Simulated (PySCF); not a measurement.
PBE on Ra- (radium, charge -1), [Rn] 6d1 7s2, 2D determinant. All numbers are calculated (PySCF 2.14, the spin-free X2C one-electron Hamiltonian (Gaussian nucleus), in aug-cc-pVDZ-X2C).

```
cycle= 1 E= -24978.8593001528  delta_E= 0.00525  |g|= 0.0168  |ddm|= 1.93
cycle= 2 E= -24978.8673230391  delta_E= -0.00802  |g|= 0.0315  |ddm|= 1.94
cycle= 3 E= -24978.8710466279  delta_E= -0.00372  |g|= 0.0164  |ddm|= 0.316
cycle= 4 E= -24978.8717527109  delta_E= -0.000706  |g|= 0.0133  |ddm|= 0.229
cycle= 5 E= -24978.8726242201  delta_E= -0.000872  |g|= 0.00225  |ddm|= 0.314
cycle= 6 E= -24978.8726526018  delta_E= -2.84e-05  |g|= 0.000562  |ddm|= 0.093
cycle= 7 E= -24978.8726545488  delta_E= -1.95e-06  |g|= 7.17e-05  |ddm|= 0.0152
cycle= 8 E= -24978.8726546316  delta_E= -8.28e-08  |g|= 4.24e-05  |ddm|= 0.00216
cycle= 9 E= -24978.8726546424  delta_E= -1.08e-08  |g|= 3.79e-06  |ddm|= 0.00117
cycle= 10 E= -24978.8726546425  delta_E= -6.55e-11  |g|= 1e-06  |ddm|= 0.00013
converged SCF energy = -24978.8726546425  <S^2> = 0.76281862  2S+1 = 2.0127778
```

Highest occupied orbital energy: 1.155 eV; ⟨L²⟩ = 6.05; populations by l: s 13.99, p 30.00, d 31.01, f 14.00.

Can this result be used?

With care. The calculation finished and met its thresholds. Spin-orbit coupling, absent here, splits the open shell strongly. The configuration of this anion was assumed by filling the next shell in order. It is not the known or likely ground configuration (Ca⁻, Sr⁻ and Ba⁻, for instance, bind a p electron), so these values are not the electron affinity of the element. At PBE the highest occupied level has a positive energy, so only the finite basis holds that electron.
